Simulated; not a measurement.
Results of a calculation; reference values are marked as such.
Task: At4+, configuration [Hg] 6p1 (the NIST ground configuration). Level of theory: Dirac Kohn-Sham, PBE, spin-unpolarised, spherical densities, finite nucleus; open shells are shared between the two j in proportion to 2j + 1; Fermi nuclear charge, rms radius 5.5391 fm (a radial shooting solver on a logarithmic mesh with Libxc functionals).

Spin-orbit splittings of the eigenvalues, e(l+1/2) - e(l-1/2), with zeta = 2 splitting/(2l+1) and mean radii in bohr:

shell  occ.  splitting (eV)  zeta (eV)  <r> j=l-1/2  <r> j=l+1/2
2p        6            2600       1733      0.05196      0.06126
3p        6           586.0      390.7       0.1559       0.1728
3d       10           123.3      49.30       0.1498       0.1548
4p        6           146.4      97.57       0.3632       0.3982
4d       10           27.30      10.92       0.4000       0.4110
4f       14           6.497      1.856       0.4148       0.4207
5p        6               ?          ?       0.8341       0.9188
5d       10           3.994      1.598        1.089        1.123
5f        0          0.1804    0.05153        2.300        2.331
6p        1           4.665      3.110        2.037        2.230
6d        0          0.5301     0.2121        2.939        3.001

Estimate the 5p splitting.

Result: 29.87 eV (zeta = 19.91 eV).

Time and hardware: the run behind this took 0.18 s of wall time on one thread of Arm Neoverse V2. The host was shared with other jobs.
